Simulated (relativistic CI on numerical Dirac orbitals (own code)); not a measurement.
## Cubic crystal-field splitting of Th³⁺ by operator equivalents

Problem. Th³⁺ (5f) sits in a cubic field with the Wybourne parameters B⁴₀ = 5650 and B⁶₀ = 1410 cm⁻¹. Find the levels of its ground J multiplet, neglecting the mixing with the other J.

Working.
1. One f electron has the ground level ²F5/2 with g_J = 6/7 and the Stevens factor β = 2/315. Rank 6 cannot act within J = 5/2.
2. Stevens form: B₄ = β B⁴₀/8 = 4.4841 cm⁻¹, in H = B₄(O₄⁰ + 5O₄⁴).
3. The eigenvalues of O₄⁰ + 5O₄⁴ for J = 5/2 are −240 (Γ7 doublet) and +120 (Γ8 quartet): E(Γ7) = -1076.2, E(Γ8) = 538.1 cm⁻¹.
4. Order and energies above the lowest: Γ7 0.0, Γ8 1614.3 cm⁻¹. A Γ7 ground doublet has the isotropic |g| = 1.429.

Check. Diagonalising spin-orbit coupling (free-ion gap 3835 cm⁻¹, from a Dirac-Coulomb-Breit calculation) and field together in all 14 states gives Γ7 0.0, Γ8 1279.6 cm⁻¹, with |g| = 1.362. The other multiplet starts at 3802 cm⁻¹; the differences from the hand values come from J mixing and grow with the ratio of the field to that gap. Here they are large, so operator equivalents within one J are not enough.
